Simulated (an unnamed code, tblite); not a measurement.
Cost and result up the ladder for MnCl naphthalocyanine (C₄₈H₂₄ClMnN₈) (82 atoms). Charge 0, multiplicity 5. Geometry: PBE-D4/def2-SVP.

```xyz
82

C     3.467    3.250   -7.719
C     3.892    1.914   -7.959
C     3.616    0.916   -7.038
C     2.903    1.200   -5.835
C     2.611    0.179   -4.885
C     1.908    0.522   -3.741
C     1.483    1.862   -3.500
C     1.753    2.881   -4.399
C     2.469    2.566   -5.589
C     2.774    3.565   -6.561
C     0.783    1.848   -2.221
N     0.252    2.931   -1.676
C    -0.371    2.926   -0.508
N    -0.590    1.847    0.332
C    -1.278    2.285    1.450
N    -1.677    1.567    2.489
C    -1.450    0.268    2.605
N    -0.795   -0.561    1.710
C    -0.777   -1.846    2.224
N    -0.246   -2.929    1.679
C     0.379   -2.924    0.512
N     0.585   -1.848   -0.334
C     1.284   -2.284   -1.447
N     1.680   -1.566   -2.487
C     1.455   -0.267   -2.602
N     0.789    0.560   -1.713
C     1.551   -3.711   -1.317
C     2.207   -4.611   -2.141
C     2.298   -5.970   -1.727
C     2.952   -6.952   -2.530
C     3.034   -8.273   -2.121
C     2.462   -8.678   -0.883
C     1.818   -7.754   -0.075
C     1.712   -6.384   -0.460
C     1.050   -5.430    0.362
C     0.977   -4.117   -0.075
C    -1.449   -1.854    3.518
C    -1.694   -2.868    4.429
C    -2.394   -2.550    5.628
C    -2.686   -3.547    6.607
C    -3.370   -3.229    7.770
C    -3.796   -1.894    8.011
C    -3.530   -0.898    7.084
C    -2.830   -1.184    5.874
C    -2.555   -0.167    4.916
C    -1.876   -0.514    3.759
C    -1.515    3.719    1.337
C    -2.147    4.625    2.173
C    -2.220    5.988    1.769
C    -2.862    6.972    2.578
C    -2.932    8.296    2.176
C    -2.359    8.702    0.939
C    -1.725    7.775    0.125
C    -1.633    6.402    0.503
C    -0.987    5.444   -0.328
C    -0.939    4.126    0.095
H     3.692    4.034   -8.457
H     4.442    1.674   -8.882
H     3.943   -0.119   -7.222
H     2.933   -0.858   -5.059
H     1.418    3.910   -4.201
H     2.444    4.599   -6.373
H     2.644   -4.285   -3.096
H     3.394   -6.636   -3.488
H     3.542   -9.016   -2.755
H     2.532   -9.731   -0.569
H     1.374   -8.066    0.883
H     0.602   -5.729    1.322
H    -1.360   -3.897    4.230
H    -2.356   -4.580    6.418
H    -3.587   -4.012    8.512
H    -4.338   -1.653    8.937
H    -3.859    0.137    7.267
H    -2.879    0.870    5.089
H    -2.587    4.298    3.127
H    -3.306    6.656    3.535
H    -3.433    9.040    2.813
H    -2.421    9.756    0.629
H    -1.281    8.086   -0.834
H    -0.540    5.743   -1.288
Mn   -0.250   -0.055   -0.134
Cl   -2.222   -0.493   -1.188
```

The unnamed code on 11 threads of AMD EPYC 7R13 on a shared host and a whole NVIDIA H100 80GB HBM3; xTB runs through tblite. Times are rough, summed over both states, and most runs start from the orbitals of an earlier one. No level here is sound enough to serve as a yardstick. The other state is a triplet at its own geometry.

The xTB rows come from tblite. Single mean-field runs in def2-TZVP are fitted with def2-universal-jkfit.

Run but left out: HF/STO-3G, HF/def2-SVP, MP2/def2-SVP (quintet: ⟨S²⟩ 12.24 to 15.37, where a pure state has 6.00); r2SCAN-D4/def2-TZVP, PBE0-D4/def2-TZVP (triplet: ⟨S²⟩ 2.36 to 2.39, where a pure state has 2.00).

xTB has no spin-polarisation term.

| level | functions | wall time | triplet − quintet (eV) | remarks |
| --- | --- | --- | --- | --- |
| GFN2-xTB | 266 | – | -0.80 | – |
| GFN1-xTB | 290 | – | -0.95 | – |
| PBE-D4/def2-TZVP | 1962 | 50 s | 0.46 | spin-contaminated (⟨S²⟩ 2.21) (triplet) |
| revPBE-D4/def2-TZVP (with forces) | 1962 | 51 s | 0.49 | spin-contaminated (⟨S²⟩ 2.22) (triplet) |
